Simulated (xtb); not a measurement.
The aim was a calculation of HKO, singlet, at a GFN2-xTB geometry (such geometries of metal compounds can be far from the true shape), atoms displaced at random by about 0.06 Å a coordinate with GFN2-xTB in xtb.

Input for xtb:
```
$ xtb mol.xyz --gfn 2 --chrg 0 --uhf 0 --opt --alpb thhf --json

# file mol.xyz
3

K     -0.50410169    -0.14356338    -0.45917451
O      1.04964070     0.49960065     0.80259241
H      1.43854160     1.39489028     1.26401341
```

Output, abridged:

```
   ID    Z sym.   atoms
    1   19 K      1
    2    8 O      2
    3    1 H      3

           -------------------------------------------------
          |                Calculation Setup                |
           -------------------------------------------------

########################################################################
[ERROR] Program stopped due to fatal error
-2- Could not setup defaults
-1- solv_model_loadInternalParam: solvent: 'thhf' is not parametrized
########################################################################
```

Task: Diagnose this run.

Result: The solvent name is misspelt. The program stops before any SCF cycle: `-1- solv_model_loadInternalParam: solvent: 'thhf' is not parametrized`. Mend: a solvent from the ALPB list, or none as in the mended run.
```diff
-$ xtb mol.xyz --gfn 2 --chrg 0 --uhf 0 --opt --alpb thhf --json
+$ xtb mol.xyz --gfn 2 --chrg 0 --uhf 0 --opt --json
```
The mended run converges to -4.75491 Eh.
